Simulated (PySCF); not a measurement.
**Steps of a relaxation of Tm(NC)2**

Tm(NC)2 (singlet in the valence; each metal's 4f electrons, 13 of them, lie in its core potential, out of spins and levels). PySCF 2.14.0, RKS PBE0, Tm lcecp-0-SVP with ECP59, N def2-SVP, C def2-SVP; non-relativistic Hamiltonian with scalar-relativistic core potentials where named; density fitting; no spin-orbit coupling. Origin of the start: template. Columns: position (Å) and force (eV/Å). Energies are counted from the last step; some of the 57 steps are shown. Forces carry noise of the integration grid, about 0.01 to 0.03 eV/Å.

Run from Python with OMP_NUM_THREADS=2. Where DIIS fails, smearing, a level shift and second-order steps follow.
It took 8.2 min on 2 threads of Intel(R) Xeon(R) Processor @ 2.50GHz (Skylake/Cascade Lake), on a shared host, from the converged density of the start.

```xyz
5
step 0  E = 0.322 eV
Tm    0.0000    0.0000   -0.2875     0.00    0.00    1.15
N     2.2325    0.0000    0.7116    -1.28    0.00   -0.65
C     3.3096    0.0000    1.1936     0.22    0.00    0.07
N    -2.2325    0.0000    0.7116     1.28    0.00   -0.65
C    -3.3096    0.0000    1.1936    -0.22    0.00    0.07
```

```xyz
5
step 19  E = 0.100 eV
Tm    0.0000    0.0000    0.3321     0.00    0.00   -0.02
N     2.2647    0.0000    0.8223     0.08    0.00    0.01
C     3.4474    0.0000    0.7731    -0.08    0.00    0.00
N    -2.2647    0.0000    0.8223    -0.08    0.00    0.01
C    -3.4474    0.0000    0.7731     0.08    0.00    0.00
```

```xyz
5
step 37  E = 0.090 eV
Tm    0.0000    0.0000    0.3965     0.00    0.00    0.00
N     2.2191    0.0000    1.0373     0.21    0.00   -0.07
C     3.2880    0.0000    0.5258    -0.20    0.00    0.07
N    -2.2191    0.0000    1.0373    -0.21    0.00   -0.07
C    -3.2880    0.0000    0.5258     0.20    0.00    0.07
```

**Question.** Where does the relaxation end?

**Answer.** It converges at step 56 in C2v:
```xyz
5
step 56  E = 0
Tm    0.0000    0.0000    0.5823
N     2.2883    0.0000    1.2996
C     2.6287    0.0000    0.1707
N    -2.2883    0.0000    1.2996
C    -2.6287    0.0000    0.1707
```

**Question.** How did the contacts change?

**Answer.** 
```tsv
contact	start (Å)	end (Å)
Tm1–N2 (NC)	2.446	2.398
Tm1–N4 (NC)	2.446	2.398
```


A frequency check found unstable modes (1, the lowest at -29 cm⁻¹), so the relaxed geometry is a saddle point, or these are noise. An lcecp potential fixes the number of 4f electrons, so in runs with it no electron can move into or out of that shell.
